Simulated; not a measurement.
Species: Ge III. Configuration: [Ar] 3d10 4s2. Method: Dirac Kohn-Sham, exchange-only LDA, spin-unpolarised, spherical densities, point nucleus; computed with a radial shooting solver on a logarithmic mesh with Libxc functionals.

Spin-orbit splittings of the eigenvalues, e(l+1/2) - e(l-1/2), with zeta = 2 splitting/(2l+1) and mean radii in bohr:

| shell | occ. | splitting (eV) | zeta (eV) | <r> j=l-1/2 | <r> j=l+1/2 |
|---|---|---|---|---|---|
| 2p | 6 | 31.80 | 21.20 | 0.1814 | 0.1850 |
| 3p | 6 | 4.288 | 2.858 | 0.6406 | 0.6515 |
| 3d | 10 | 0.5878 | 0.2351 | 0.7309 | 0.7361 |

Run time: the calculation behind this needed 0.08 s (wall time) on one thread (processor not recorded).
